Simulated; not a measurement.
The numbers below are computed, except where a source is named.
All-electron atom: Mt I in [Rn] 5f14 6d7 7s2 (a chosen configuration; the ground configuration is not known). Level of theory: Dirac Kohn-Sham, PBEsol, spin-unpolarised, spherical densities, finite nucleus; open shells are shared between the two j in proportion to 2j + 1; Fermi nuclear charge, rms radius 6.02 fm (estimated from 0.836 A^(1/3) + 0.57 fm) (a radial shooting solver on a logarithmic mesh with Libxc functionals).

Normalised radial functions P(r) = r R(r) (large component), r in bohr:

```
   r/bohr * 6d3/2 (the largest magnitude, 0.817, reaches the edge; | marks zero)
0.0004619                             *
 0.000542                             *
0.0006361                             *
0.0007524                             *
 0.000883                             *
 0.001036                             *
 0.001216                             *
 0.001438                             *
 0.001688                             *
 0.001981                             *
 0.002325                             *
 0.002728                             *
 0.003227                             *
 0.003787                             *
 0.004444                             *
 0.005215                             *
 0.006169                             *
 0.007239                             *
 0.008496                             *
  0.00997                             *
   0.0117                             *
  0.01384                             |*
  0.01624                             |*
  0.01906                             |*
  0.02237                             | *
  0.02646                             | *
  0.03105                             |  *
  0.03644                             |   *
  0.04276                             |    *
  0.05018                             |     *
  0.05936                             |     *
  0.06965                             |     *
  0.08174                             |     *
  0.09592                             |   *
   0.1135                             |*
   0.1332                           * |
   0.1563                       *     |
   0.1834                     *       |
   0.2152                    *        |
   0.2546                       *     |
   0.2987                            *|
   0.3506                             |    *
   0.4114                             |         *
   0.4866                             |            *
   0.5711                             |          *
   0.6702                             |    *
   0.7865                         *   |
   0.9229                *            |
    1.092        *                    |
    1.281   *                         |
    1.503  *                          |
    1.764    *                        |
    2.087       *                     |
    2.449           *                 |
    2.874                *            |
    3.373                    *        |
    3.958                       *     |
    4.682                          *  |
    5.495                           * |
    6.448                            *|
    7.567                             *
    8.951                             *
     10.5                             *
    12.33                             *
```

6d3/2: eigenvalue -7.372 eV, 3 radial nodes at r = 0.120, 0.308, 0.735 bohr, <r> = 1.89 bohr, 90 % of the charge inside 2.90 bohr.

Run time: the calculation behind this took 0.26 s of wall time on one thread (processor not recorded).
